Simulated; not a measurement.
Reactions of `OBC(F)Cl`.

Program: an electronic-structure code. Geometries: PBE0-D4/def2-TZVP. ΔE: electronic, gas phase. CBS: MP2 limit from def2 TZ/QZ plus the TZ coupled-cluster correction, frozen cores. This one scheme is used for every species. def2 core potentials past Kr. For Te outer-core shells are correlated without core-valence functions, which leaves a few kJ/mol of doubt a bond. One conformer a species, not always the lowest.

```tsv
reaction	HF/CBS(def2) (eV)
`OBC(F)Cl` + `C=CS` → `C=CSBO` + `FCCl`	-0.63
`OBC(F)Cl` + H₂Te → `FC(Cl)[TeH]` + `BO`	0.77
`OBC(F)Cl` + `[SiH3]S` → `OBS[SiH3]` + `FCCl`	-0.58
`OBC(F)Cl` + `[CH3][AlH2]` → `[CH3][AlH][BH]O` + `FCCl`	0.58
`OBC(F)Cl` + HCl → `OBCl` + `FCCl`	-1.06
`OBC(F)Cl` + `C=C(N)S` → `C=C(N)SBO` + `FCCl`	-0.78
`OBC(F)Cl` + `C=S` → `FC(Cl)C=S` + `BO`	0.29
`OBC(F)Cl` + `FCS` → `OBS` + `FCC(F)Cl`	-0.99
```

Give the CCSD(T)/CBS values in the same order. (Estimate.)

The calculation gave: -0.64, 0.62, -0.63, 0.55, -0.92, -0.89, 0.28, -0.93 eV.

Largest T1 diagnostic: 0.016, for `C=S`.

Wall-clock times of runs on species here: PBE0-D4/def2-TZVP vibrational analysis (18 runs), 1.5 s to 2.5 min each. They ran on 2 to 4 threads of various Arm Neoverse and Intel Xeon processors (where recorded). Some shared hosts; development build.
